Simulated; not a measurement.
Results of a calculation; reference values are marked as such.
Mg IV, configuration [He] 2s2 2p5 (the NIST ground configuration). Level of theory: Dirac Kohn-Sham, AM05, spin-unpolarised, spherical densities, finite nucleus; open shells fill j = l - 1/2 first; Fermi nuclear charge, rms radius 3.057 fm (a radial shooting solver on a logarithmic mesh with Libxc functionals).

Unscreened Slater integrals over Kohn-Sham orbitals (eV). Large and small components are both included.

| integral | value |
|---|---|
| F0(2p3/2,2p3/2) | 38.969 |
| F2(2p3/2,2p3/2) | 17.859 |
| F0(2p3/2,2p1/2) | 39.027 |
| G2(2p3/2,2p1/2) | 17.867 |
| F0(2p3/2,2s1/2) | 37.570 |
| G1(2p3/2,2s1/2) | 22.527 |
| F0(2p3/2,1s1/2) | 55.048 |
| G1(2p3/2,1s1/2) | 7.1920 |
| F0(2p1/2,2p1/2) | 39.085 |
| F0(2p1/2,2s1/2) | 37.619 |
| G1(2p1/2,2s1/2) | 22.530 |
| F0(2p1/2,1s1/2) | 55.233 |
| G1(2p1/2,1s1/2) | 7.2320 |
| F0(2s1/2,2s1/2) | 36.685 |
| F0(2s1/2,1s1/2) | 51.922 |
| G0(2s1/2,1s1/2) | 4.1353 |
| F0(1s1/2,1s1/2) | 195.71 |

Timing: the calculation behind this took 0.06 s of wall time on one thread (processor not recorded).
